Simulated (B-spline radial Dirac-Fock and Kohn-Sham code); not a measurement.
## Dipole and non-dipole photoemission parameters of Cf⁴⁺ 6s

System: californium as Cf⁴⁺ in the configuration 1s2 2s2 2p6 3s2 3p6 3d10 4s2 4p6 4d10 4f14 5s2 5p6 5d10 5f8 6s2 6p6; threshold 106.9 eV (orbital energy of the model). Model: Dirac-Hartree-Slater photoionisation with a Latter tail; cross sections with all multipoles, angular parameters from the dipole term and its interference with E2. Program: an atomic code on a B-spline grid.

For linearly polarised light dσ/dΩ = σ/(4π) [1 + β P₂(cos θ) + (δ + γ cos²θ) sin θ cos φ], with θ from the polarisation vector and φ the angle between the beam and the projection of the electron momentum on the plane normal to the polarisation.

| hν (eV) | σ (kb) | β | γ |
| --- | --- | --- | --- |
| 152 | 53.4 | -0.564 | -0.088 |
| 200 | 37.0 | -0.101 | -0.029 |
| 224 | 32.0 | 0.067 | 0.015 |
| 359 | 18.3 | 0.657 | 0.206 |
| 400 | 16.1 | 0.766 | 0.257 |
| 444 | 14.2 | 0.856 | 0.307 |
| 504 | 12.1 | 0.951 | 0.368 |
| 544 | 10.9 | 1.004 | 0.403 |
| 600 | 9.62 | 1.069 | 0.445 |
| 658 | 8.52 | 1.127 | 0.480 |
| 765 | 6.97 | 1.213 | 0.530 |
| 972 | 5.00 | 1.323 | 0.602 |
| 1030 | 4.60 | 1.345 | 0.617 |
| 1253.6 | 3.46 | 1.414 | 0.657 |
| 1540 | 2.55 | 1.478 | 0.682 |
| 1700 | 2.19 | 1.505 | 0.688 |
| 3580 | ? | ? | ? |
| 3750 | 0.615 | 1.658 | 0.541 |
| 3830 | 0.594 | 1.661 | 0.533 |
| 4000 | 0.553 | 1.667 | 0.514 |
| 4760 | 0.414 | 1.691 | 0.434 |
| 5414.7 | 0.333 | 1.707 | 0.365 |
| 13000 | 0.0696 | 1.784 | -0.138 |
| 13700 | 0.0631 | 1.788 | -0.158 |

Problem. Give the values at 3580 eV.

Solution. σ = 0.664 kb, β = 1.651, γ = 0.559.

Values without a named source are computed, but for edge energies of neutral atoms, which are taken from tables.
